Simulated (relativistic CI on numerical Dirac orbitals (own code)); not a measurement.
Level scheme of Th49+

Method of calculation: Dirac-Coulomb-Breit CI, separate exchange-only KLI orbitals for each configuration, QED by a radiative potential, unscaled Slater integrals (own radial code, finite nucleus).

CI space (outside the closed core [Ar] 3d10): 4s2 4p6 4d5, 4s2 4p6 4d4 4f, 4s2 4p5 4d6, 4s2 4p5 4d5 4f, 4s 4p6 4d6, 4s 4p6 4d5 4f, 4s2 4p6 4d4 5s, 4s2 4p6 4d3 4f 5s, 4s2 4p6 4d4 5p, 4s2 4p6 4d4 5d, 4s2 4p5 4d5 5s, 4p6 4d6 4f, 4s2 4p6 4d4 5f, 4s 4p6 4d4 4f 5s, 4s2 4p6 4d3 5s 5p, 4s2 4p6 4d4 5g, 4s2 4p6 4d4 6s, 4p6 4d7, 4p5 4d8, 4p5 4d7 4f, 4s2 4p6 4d3 5s2, 4s2 4p6 4d2 4f 5s2, 4s2 4p5 4d3 4f 5s2, 4s 4p6 4d3 4f 5s2. Double excitations out of closed p, d and f shells are left out; levels of such configurations are missing from the list, as are those of other unlisted configurations, and high levels can miss mixing partners. These lack a partner that the ground configuration has and come out too high: 4s2 4p5 4d5 5s.

The lowest level is 4s2 4p6 4d5 2D_5/2, with 26 % of that term; Hund's rules for 4s2 4p6 4d5 give 6S with J = 5/2, of which the calculation keeps J, while another term leads.

```tsv
No.	Configuration	Term	J	E (cm⁻¹)	%	Next component (%)	jj configuration (%)
1	4s2 4p6 4d5	2D	5/2	0	26	23 4P	4d5/2 (98)
2	4s2 4p6 4d5	6S	5/2	348997	32	22 2F	4d3/2^3 4d5/2^2 (96)
3	4s2 4p6 4d5	4G	7/2	399705	31	25 2F	4d3/2^3 4d5/2^2 (99)
4	4s2 4p6 4d5	2H	11/2	406937	45	30 4G	4d3/2^3 4d5/2^2 (99)
5	4s2 4p6 4d5	4D	3/2	408932	39	26 4P	4d3/2^3 4d5/2^2 (99)
6	4s2 4p6 4d5	2G	9/2	430246	34	24 4G	4d3/2^3 4d5/2^2 (98)
7	4s2 4p6 4d5	2D	5/2	448981	37	23 4D	4d3/2^3 4d5/2^2 (97)
8	4s2 4p6 4d5	2F	7/2	465499	40	36 2G	4d3/2^3 4d5/2^2 (98)
9	4s2 4p6 4d5	4P	1/2	467159	36	34 2S	4d3/2^3 4d5/2^2 (95)
10	4s2 4p6 4d5	2D	3/2	551687	64	19 4F	4d3/2^3 4d5/2^2 (95)
11	4s2 4p6 4d5	6S	5/2	745194	37	26 2D	4d3/2^2 4d5/2^3 (95)
12	4s2 4p6 4d5	4D	7/2	783668	52	42 4G	4d3/2^2 4d5/2^3 (99)
13	4s2 4p6 4d5	4G	11/2	786483	50	49 2I	4d3/2^2 4d5/2^3 (99)
14	4s2 4p6 4d5	4G	9/2	795318	64	34 2G	4d3/2^2 4d5/2^3 (98)
15	4s2 4p6 4d5	2I	13/2	810925	99	1 4s2 4p5 4d5 4f 2I	4d3/2^2 4d5/2^3 (99)
16	4s2 4p6 4d5	4D	1/2	815805	78	18 2S	4d3/2^2 4d5/2^3 (98)
17	4s2 4p6 4d5	2F	5/2	828037	42	32 4D	4d3/2^2 4d5/2^3 (98)
18	4s2 4p6 4d5	4P	3/2	828775	53	35 4F	4d3/2^2 4d5/2^3 (98)
19	4s2 4p6 4d5	2H	9/2	856174	52	47 4F	4d3/2^2 4d5/2^3 (99)
20	4s2 4p6 4d5	2G	7/2	862795	61	35 2F	4d3/2^2 4d5/2^3 (99)
21	4s2 4p6 4d5	2D	3/2	872246	82	16 4D	4d3/2^2 4d5/2^3 (95)
22	4s2 4p6 4d5	4F	5/2	874384	65	26 2D	4d3/2^2 4d5/2^3 (99)
23	4s2 4p6 4d5	4P	1/2	904184	48	42 2P	4d3/2^2 4d5/2^3 (92)
24	4s2 4p6 4d5	2G	7/2	905802	48	32 2F	4d3/2^2 4d5/2^3 (98)
25	4s2 4p6 4d5	2G	9/2	941090	80	10 2H	4d3/2^2 4d5/2^3 (98)
26	4s2 4p6 4d5	2P	3/2	1005331	74	23 2D	4d3/2^2 4d5/2^3 (98)
27	4s2 4p6 4d5	2D	5/2	1027923	81	9 2F	4d3/2^2 4d5/2^3 (96)
28	4s2 4p6 4d5	4P	5/2	1193069	34	26 2F	4d3/2 4d5/2^4 (97)
29	4s2 4p6 4d5	2F	7/2	1234185	28	27 4F	4d3/2 4d5/2^4 (99)
30	4s2 4p6 4d5	2H	11/2	1242214	54	26 2I	4d3/2 4d5/2^4 (99)
31	4s2 4p6 4d5	4D	3/2	1248418	32	28 2D	4d3/2 4d5/2^4 (98)
32	4s2 4p6 4d5	2G	9/2	1270942	50	20 4F	4d3/2 4d5/2^4 (98)
33	4s2 4p6 4d5	2D	5/2	1292662	57	23 2F	4d3/2 4d5/2^4 (96)
34	4s2 4p6 4d5	2G	7/2	1306057	49	36 2F	4d3/2 4d5/2^4 (98)
35	4s2 4p6 4d5	2P	1/2	1334849	43	38 2S	4d3/2 4d5/2^4 (95)
36	4s2 4p6 4d5	2D	3/2	1414111	74	15 2P	4d3/2 4d5/2^4 (97)
37	4s2 4p6 4d5	2D	5/2	1679861	36	23 2F	4d5/2^5 (98)
38	4s2 4p6 4d4 4f	4G°	5/2	2143908	28	22 2F°	4d3/2^4 4f5/2 (94)
39	4s2 4p5 4d6	4G°	11/2	2202007	42	32 6F°	4p3/2^3 4d5/2^2 (95)
40	4s2 4p5 4d6	4D°	7/2	2219258	27	18 2F°	4p3/2^3 4d5/2^2 (72)
41	4s2 4p5 4d6	2D°	5/2	2236680	31	25 4P°	4p3/2^3 4d5/2^2 (95)
42	4s2 4p5 4d6	4F°	9/2	2254760	39	23 2G°	4p3/2^3 4d5/2^2 (96)
43	4s2 4p5 4d6	2P°	1/2	2297510	40	20 2S°	4p3/2^3 4d5/2^2 (95)
44	4s2 4p5 4d6	4D°	7/2	2329339	28	15 2F°	4p3/2^3 4d5/2^2 (64)
45	4s2 4p5 4d6	2D°	5/2	2358129	16	12 2F°	4p3/2^3 4d5/2^2 (59)
```

Energies count from the lowest computed level; ° marks odd parity. Filled j subshells are mostly left out of the jj labels.

The mean weight of the leading LS term, summed over parents, in these 45 levels is 48 %, and that of the leading jj configuration (from the same eigenvectors) 95 %, so jj coupling describes them better and the LS labels are nominal.

At this charge energies of transitions that change n are usually good to better than 1 %, and those within a shell (Δn = 0) to a few per cent.

LS names give the leading component of a level, which can be under half, so a name can repeat, a term be missing and a line seem to break the LS rules.

Cost: the calculation behind this needed 9.2 s on one thread of Intel Xeon 6975P-C (Granite Rapids). The host was shared with other jobs.
